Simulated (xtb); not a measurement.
xtb input (GFN2-xTB):

```bash
xtb mol.xyz --gfn 2 --ohess tight --chrg -1 --uhf 1
```
mol.xyz:
```
2

Cs    -1.03899558    -0.74390483    -0.84314211
Br     1.05727497     0.72219232     0.90093043
```

Output:

```
-----------------------------------------------------------
     |                   =====================                   |
     |                           x T B                           |
     |                   =====================                   |
     |                         S. Grimme                         |
     |          Mulliken Center for Theoretical Chemistry        |
     |                    University of Bonn                     |
      -----------------------------------------------------------

   xtb is free software: you can redistribute it and/or modify it under
   the terms of the GNU Lesser General Public License as published by
   the Free Software Foundation, either version 3 of the License, or
   (at your option) any later version.

   xtb is distributed in the hope that it will be useful,
   but WITHOUT ANY WARRANTY; without even the implied warranty of
   MERCHANTABILITY or FITNESS FOR A PARTICULAR PURPOSE.  See the
   GNU Lesser General Public License for more details.

   Cite this work as:
   * C. Bannwarth, E. Caldeweyher, S. Ehlert, A. Hansen, P. Pracht,
     J. Seibert, S. Spicher, S. Grimme, WIREs Comput. Mol. Sci., 2020, 11,
     e01493. DOI: 10.1002/wcms.1493

   for GFN2-xTB:
   * C. Bannwarth, S. Ehlert and S. Grimme., J. Chem. Theory Comput., 2019,
     15, 1652-1671. DOI: 10.1021/acs.jctc.8b01176
   for GFN1-xTB:
   * S. Grimme, C. Bannwarth, P. Shushkov, J. Chem. Theory Comput., 2017,
     13, 1989-2009. DOI: 10.1021/acs.jctc.7b00118
   for GFN0-xTB:
   * P. Pracht, E. Caldeweyher, S. Ehlert, S. Grimme, ChemRxiv, 2019, preprint.
     DOI: 10.26434/chemrxiv.8326202.v1
   for GFN-FF:
   * S. Spicher and S. Grimme, Angew. Chem. Int. Ed., 2020, 59, 15665-15673.
     DOI: 10.1002/anie.202004239

   for ALPB and GBSA implicit solvation:
   * S. Ehlert, M. Stahn, S. Spicher, S. Grimme, J. Chem. Theory Comput.,
     2021, 17, 4250-4261. DOI: 10.1021/acs.jctc.1c00471

   for ddCOSMO and CPCM-X implicit solvation:
   * M. Stahn, S. Ehlert, S. Grimme, J. Phys. Chem. A,
     2023, XX, XXXX-XXXX. DOI: 10.1021/acs.jpca.3c04382

   for DFT-D4:
   * E. Caldeweyher, C. Bannwarth and S. Grimme, J. Chem. Phys., 2017,
     147, 034112. DOI: 10.1063/1.4993215
   * E. Caldeweyher, S. Ehlert, A. Hansen, H. Neugebauer, S. Spicher,
     C. Bannwarth and S. Grimme, J. Chem. Phys., 2019, 150, 154122.
     DOI: 10.1063/1.5090222
   * E. Caldeweyher, J.-M. Mewes, S. Ehlert and S. Grimme, Phys. Chem. Chem. Phys.
     2020, 22, 8499-8512. DOI: 10.1039/D0CP00502A

   for sTDA-xTB:
   * S. Grimme and C. Bannwarth, J. Chem. Phys., 2016, 145, 054103.
     DOI: 10.1063/1.4959605

   in the mass-spec context:
   * V. Asgeirsson, C. Bauer and S. Grimme, Chem. Sci., 2017, 8, 4879.
[...]

Wiberg/Mayer (AO) data.
largest (>0.10) Wiberg bond orders for each atom

 ---------------------------------------------------------------------------
     #   Z sym  total        # sym  WBO       # sym  WBO       # sym  WBO
 ---------------------------------------------------------------------------
     1  55 Cs   0.079
     2  35 Br   0.079
 ---------------------------------------------------------------------------

molecular dipole:
                 x           y           z       tot (Debye)
 q only:       -2.884      -1.985      -2.440
   full:       -2.315      -1.587      -1.966       8.711
molecular quadrupole (traceless):
                xx          xy          yy          xz          yz          zz
 q only:       -3.995     -10.180       3.740     -12.452      -8.589       0.255
  q+dip:       -5.579     -14.250       5.070     -17.226     -11.952       0.508
   full:       -5.886     -15.039       5.339     -18.165     -12.608       0.548

           -------------------------------------------------
          |                Geometry Summary                 |
           -------------------------------------------------

      molecular mass/u    :      212.8089797
Molecule has the following symmetry elements: (Cinf) (sigma)
It seems to be the Cinfv point group
   center of mass at/Å    :       -0.4021595      -0.2985087      -0.3132978
  moments of inertia/u·Å² :        0.0000000E+00   0.1187433E+04   0.1187433E+04
rotational constants/cm⁻¹ :             Infinity   0.1419670E-01   0.1419670E-01

           -------------------------------------------------
          |               Frequency Printout                |
           -------------------------------------------------
 vibrational frequencies (cm⁻¹)
eigval :        0.00     0.00     0.00     0.00     0.00    30.47
 reduced masses (amu)
   1: 99.80   2: 99.80   3:113.00   4:113.00   5:113.00   6: 99.80
 IR intensities (km·mol⁻¹)
   1:  4.74   2:  4.74   3:  4.58   4:  4.58   5:  4.58   6: 13.83
 Raman intensities (Ä⁴*amu⁻¹)
   1:  0.00   2:  0.00   3:  0.00   4:  0.00   5:  0.00   6:  0.00
 output can be read by thermo (or use thermo option).
 writing <g98.out> molden fake output.
 recommended (thermochemical) frequency scaling factor: 1.0
           -------------------------------------------------
          |             Thermodynamic Functions             |
           -------------------------------------------------

cin symmetry found (for desy threshold:  0.10E+00) used in thermo

          ...................................................
          :                      SETUP                      :
          :.................................................:
          :  # frequencies                           1      :
          :  # imaginary freq.                       0      :
          :  linear?                              true      :
          :  only rotor calc.                    false      :
          :  symmetry                              cin      :
          :  rotational number                       1      :
          :  scaling factor                  1.0000000      :
          :  rotor cutoff                   50.0000000 cm⁻¹ :
          :  imag. cutoff                  -20.0000000 cm⁻¹ :
          :.................................................:

    mode    ω/cm⁻¹     T·S(HO)/kcal·mol⁻¹    T·S(FR)/kcal·mol⁻¹   T·S(vib)
   ------------------------------------------------------------------------
       1     30.47    -1.72879 ( 12.12%)    -1.20304 ( 87.88%)    -1.26678
   ------------------------------------------------------------------------

   temp. (K)  partition function   enthalpy   heat capacity  entropy
                                   cal/mol     cal/K/mol   cal/K/mol   J/K/mol
 298.15  VIB   7.31                  550.004      1.114      4.249
         ROT  0.146E+05              592.502      1.987     21.042
         INT  0.107E+06             1142.506      3.101     25.291
         TR   0.300E+28             1481.254      4.968     41.950
         TOT                        2623.7597     8.0691    67.2412   281.3374

       T/K    H(0)-H(T)+PV         H(T)/Eh          T*S/Eh         G(T)/Eh
   ------------------------------------------------------------------------
    298.15    0.418123E-02    0.425065E-02    0.319485E-01   -0.276978E-01
   ------------------------------------------------------------------------

         :::::::::::::::::::::::::::::::::::::::::::::::::::::
         ::                  THERMODYNAMIC                  ::
         :::::::::::::::::::::::::::::::::::::::::::::::::::::
         :: total free energy          -4.516903751112 Eh   ::
         ::.................................................::
         :: total energy               -4.489205914077 Eh   ::
         :: zero point energy           0.000069422835 Eh   ::
         :: G(RRHO) w/o ZPVE           -0.027767259870 Eh   ::
         :: G(RRHO) contrib.           -0.027697837035 Eh   ::
         :::::::::::::::::::::::::::::::::::::::::::::::::::::

optimized geometry written to: xtbopt.xyz

           -------------------------------------------------
          | TOTAL ENERGY               -4.489205914077 Eh   |
          | TOTAL ENTHALPY             -4.484955264090 Eh   |
          | TOTAL FREE ENERGY          -4.516903751112 Eh   |
          | GRADIENT NORM               0.000039980958 Eh/α |
Note: The following floating-point exceptions are signalling: IEEE_DIVIDE_BY_ZERO IEEE_UNDERFLOW_FLAG IEEE_DENORMAL
normal termination of xtb
          | HOMO-LUMO GAP               2.303390797517 eV   |
           -------------------------------------------------

------------------------------------------------------------------------
------------------------------------------------------------------------
 total:
 SCF:
 ANC optimizer:
 analytical hessian:
```
